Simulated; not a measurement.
Polarisabilities and homonuclear dispersion coefficients (atomic units). Code: a radial shooting solver on a logarithmic mesh with Libxc functionals. Model: scalar-relativistic Kohn-Sham, exchange-only LDA, spin-polarised, spherical densities, finite nucleus; open shells are filled with parallel spins first (spin-orbit coupling, left out, can overturn this in heavy ions); Fermi nuclear charge, rms radius of each element as measured or else 0.836 A^(1/3) + 0.57 fm. Response by self-consistent Sternheimer equations with the Hartree and adiabatic exchange-only LDA kernel, the relativistic mass of each level held fixed and spin-orbit coupling left out. For heavy and open-shell atoms this level of theory can miss by tens of per cent. "Uncoupled" leaves out the induced potential. Quadrupole and octupole values are given only where no p, d or f shell is open.

species      configuration  alpha1 (bohr^3)  alpha1, uncoupled  alpha2 (bohr^5)  alpha3 (bohr^7)     C6     C8  recommended alpha1
Ac2+              [Rn] 7s1            53.25              75.88             3052            10270  494.6  39960                   -
Pt+          [Xe] 4f14 5d9            17.12              30.02                -                -  129.7      -                   -
He                    [He]            1.765              1.946            4.087            23.06  2.027  24.80   1.38375 +/- 2e-05
Ga+          [Ar] 3d10 4s2            17.23              31.10            80.08            698.2  87.31   2381                   -
Hf+      [Xe] 4f14 5d1 6s2            51.07              97.91                -                -  507.9      -                   -
Tl+                   [Hg]            20.01              40.62            97.31             1069  162.4   4283                   -
O             [He] 2s2 2p4            6.695              7.989                -                -  20.46      -         5.3 +/- 0.2
Pb                [Hg] 6p2            79.14              110.7                -                -  934.2      -            47 +/- 3

Recommended values: Schwerdtfeger and Nagle, table of static dipole polarisabilities (2023 update), measured or computed.

Timing: 8 timed runs behind this needed 0.1 to 5.4 s of wall time each (median 1.9 s), on one thread (processor not recorded).
